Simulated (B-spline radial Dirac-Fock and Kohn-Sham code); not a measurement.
# Core and valence levels of Cf⁴⁹⁺

System: the Cf⁴⁹⁺ ion, configuration [Kr] 4d10 4f3; nuclear rms radius 5.8435 fm (A = 251).

Method: Dirac-Fock energy differences between relaxed states, corrected for Breit and QED terms. Computed with a radial atomic solver. Electron correlation is not included. Energies are counted from the vacuum level.

All terms are in eV, carry their sign (relaxation lowers the binding energy) and add up to the binding energy; ⟨r⟩ is the mean radius of the orbital in the initial state.

```
  subshell  −ε (Koopmans)  relaxation    Gaunt  retardation  self-energy  vacuum polarisation  binding energy  ⟨r⟩ (bohr)
    K (1s)       138276.3      -80.66  -665.62        64.89      -443.87               122.13        137273.1       0.012
   L1 (2s)        28520.4      -36.88   -85.51         6.97       -75.99                20.40         28349.4       0.051
L2 (2p1/2)        27617.3      -43.06  -142.32        12.97        -9.28                 3.05         27438.7       0.041
L3 (2p3/2)        22345.2      -35.80   -87.71        21.56        -7.16                -0.56         22235.5       0.052
   M1 (3s)         9097.3      -12.56   -18.62         1.61       -18.13                 4.90          9054.5       0.133
M2 (3p1/2)         8689.1      -13.96   -29.98         2.24        -2.75                 0.82          8645.5       0.124
M3 (3p3/2)         7425.2      -11.21   -18.36         4.65        -2.04                -0.17          7398.0       0.143
M4 (3d3/2)         6799.6      -14.06   -13.58         1.31         1.01                -0.19          6774.1       0.123
M5 (3d5/2)         6554.5      -13.11    -9.85         1.44         0.40                -0.18          6533.2       0.129
   N1 (4s)         3902.5       -2.36    -5.76         0.58        -5.56                 1.51          3891.0       0.276
N2 (4p1/2)         3713.7       -2.56    -8.95         0.73        -0.82                 0.26          3702.4       0.272
N3 (4p3/2)         3324.2       -1.94    -5.39         1.48        -0.63                -0.05          3317.6       0.301
N4 (4d3/2)         3029.2       -2.23    -3.78         0.45         0.28                -0.06          3023.8       0.291
N5 (4d5/2)         2954.8       -2.01    -2.70         0.50         0.10                -0.05          2950.7       0.299
 N6,7 (4f)         2606.5       -2.52    -0.82         0.16         0.23                -0.04          2603.5       0.275
```

For the deepest level, K (1s), the Breit terms make up -0.438 % of the binding energy, QED -0.234 % and orbital relaxation -0.059 %.

Going to the tabulated ground configuration of the next ion removes an electron from N6,7 (4f), computed at 2603.5 eV. NIST lists 2580 ± 120 eV as the ionisation energy of this species (theoretical), -23.46 eV from the computed value, within the stated uncertainty.
